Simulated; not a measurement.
Values are calculated unless marked as measured or tabulated.
Question: These are the eigenvalues of the occupied orbitals of an atom or ion with whole-number occupations (eV). Code: a radial shooting solver on a logarithmic mesh with Libxc functionals. Model: Dirac Kohn-Sham, relativistic LDA (MacDonald-Vosko exchange, VWN5 correlation), spin-unpolarised, spherical densities, finite nucleus; Fermi nuclear charge, rms radius of each element as measured or else 0.836 A^(1/3) + 0.57 fm.

1s1/2: -219653.1
2s1/2: -46070.05
2p1/2: -45145.98
2p3/2: -30696.37
3s1/2: -12703.14
3p1/2: -12206.79
3p3/2: -8672.014
3d3/2: -7854.295
3d5/2: -7290.122
4s1/2: -3910.567
4p1/2: -3655.438
4p3/2: -2627.885
4d3/2: -2223.131
4d5/2: -2066.578
4f5/2: -1534.842
4f7/2: -1487.711
5s1/2: -1252.306
5p1/2: -1132.830
5p3/2: -823.4408
5d3/2: -646.9707
5d5/2: -604.3686
6s1/2: -442.7156
6p1/2: -394.2963
5f5/2: -390.4232
5f7/2: -380.2023
6p3/2: -312.4766
6d3/2: -247.9107
6d5/2: -237.9496

Which element is it, and in what charge state? The configuration may be excited.

Answer: Z = 118, oganesson, charge +14: Og14+ in [Rn] 5f(5/2: 6, 7/2: 7) 6d(3/2: 4, 5/2: 1). The list shows which subshells hold electrons but not how many an open one holds; the 1s level, -8072.1 hartree, gives Z - s = 127.1 by -(Z - s)^2/2, which with screening and relativity narrows Z to a few neighbours, and the depths of the outer levels then fix element, charge and occupations together.

Timing: the run behind this needed 0.21 s of wall time on one thread (processor not recorded).
